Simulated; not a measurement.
Pu27+, 67 electrons, occupied as [Kr] 4d10 4f14 5s2 5p5. Calculated with a radial shooting solver on a logarithmic mesh with Libxc functionals: Dirac Kohn-Sham, LB94 model potential, spin-unpolarised, spherical densities, finite nucleus; open shells fill j = l - 1/2 first; Fermi nuclear charge, rms radius 5.8948 fm.

Radial electron density D(r) = 4 pi r^2 rho(r):

| r (bohr) | D(r) (e/bohr) |
|---|---|
| 0.0007903 | 18.98 |
| 0.001029 | 26.78 |
| 0.00134 | 37.22 |
| 0.001745 | 50.75 |
| 0.002254 | 67.02 |
| 0.002935 | 86.65 |
| 0.003821 | 107.8 |
| 0.004976 | 127.7 |
| 0.006479 | 142.4 |
| 0.00837 | 148.0 |
| 0.0109 | 143.5 |
| 0.01419 | 133.6 |
| 0.01848 | 129.7 |
| 0.02406 | 142.8 |
| 0.03108 | 167.7 |
| 0.04047 | 182.7 |
| 0.0527 | 168.0 |
| 0.06862 | 147.1 |
| 0.08864 | 158.4 |
| 0.1154 | 177.7 |
| 0.1503 | 147.6 |
| 0.1957 | 110.7 |
| 0.2548 | 121.9 |
| 0.3292 | 115.4 |
| 0.4286 | 67.29 |
| 0.5582 | 33.34 |
| 0.7268 | 15.99 |
| 0.9464 | 4.027 |
| 1.222 | 0.3709 |
| 1.592 | 0.007841 |

D(r) has 4 maxima, at r = 0.00850, 0.0408, 0.115, 0.283 bohr, and minima at 0.0175, 0.0720, 0.205 bohr, inside which lie 2.08, 10.86, 30.48 electrons.

Time and hardware: the run behind this took 0.15 s on one thread (processor not recorded).
